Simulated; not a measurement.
Ts, 117 electrons, occupied as [Rn] 5f14 6d10 7s2 7p5 (a chosen configuration; the ground configuration is not known). Calculated with a radial shooting solver on a logarithmic mesh with Libxc functionals: scalar-relativistic Kohn-Sham, XLYP, spin-polarised, spherical densities, finite nucleus; open shells are filled with parallel spins first (spin-orbit coupling, left out, can overturn this in heavy ions); Fermi nuclear charge, rms radius 6.13 fm (estimated from 0.836 A^(1/3) + 0.57 fm).

Radial electron density D(r) = 4 pi r^2 rho(r):

r (bohr)  D(r) (e/bohr)    spin D(r)
0.001114          98.80   -0.0000646
0.001307          112.0   -0.0000666
0.001533          125.8   -0.0000645
0.0018            139.9   -0.0000558
0.002112          153.7   -0.0000366
0.002458          165.9  -0.00000366
0.002885          177.0    0.0000541
0.003386          185.6     0.000146
0.003973          190.7     0.000288
0.004662          191.8     0.000501
0.005471          188.5     0.000809
0.006421          181.5      0.00125
0.007475          172.5      0.00181
0.008772          162.9      0.00258
0.01029           156.4      0.00354
0.01208           156.6      0.00466
0.01418           166.0      0.00582
0.01664           184.8      0.00680
0.01952           209.9      0.00727
0.02273           232.9      0.00690
0.02667           247.9      0.00540
0.0313            246.9      0.00289
0.03673           230.4     0.000183
0.0431            208.3     -0.00121
0.05058           196.4     0.000254
0.05936           205.6      0.00480
0.0691            229.1      0.00982
0.08109           248.7       0.0116
0.09516           241.9      0.00738
0.1117            209.4     0.000711
0.131             178.4     0.000523
0.1538            175.1       0.0106
0.1805            192.2       0.0203
0.2101            195.0       0.0158
0.2465            163.3      0.00180
0.2893            115.4      0.00359
0.3395            86.47       0.0281
0.3984            84.06       0.0405
0.4676            86.46       0.0159
0.5487            76.38     -0.00542
0.6388            58.86       0.0264
0.7496            42.82       0.0880
0.8797            32.71       0.0943
1.032             25.67       0.0257
1.211             19.30      -0.0245
1.422             13.61       0.0434
1.668             9.261        0.221
1.942             6.423        0.396
2.279             4.410        0.489
2.675             2.984        0.456
3.139             1.907        0.339
3.683             1.102        0.204
4.322            0.5567       0.0997
5.072            0.2387       0.0391
5.905           0.08974       0.0129
6.929           0.02586      0.00308
8.132          0.005615     0.000514
9.543         0.0008827    0.0000511

D(r) has 5 maxima, at r = 0.00448, 0.0287, 0.0851, 0.199, 0.453 bohr, and minima at 0.0112, 0.0514, 0.144, 0.371 bohr, inside which lie 1.76, 10.41, 30.25, 62.69 electrons.

Cost: the calculation behind this took 0.48 s on one thread (processor not recorded).
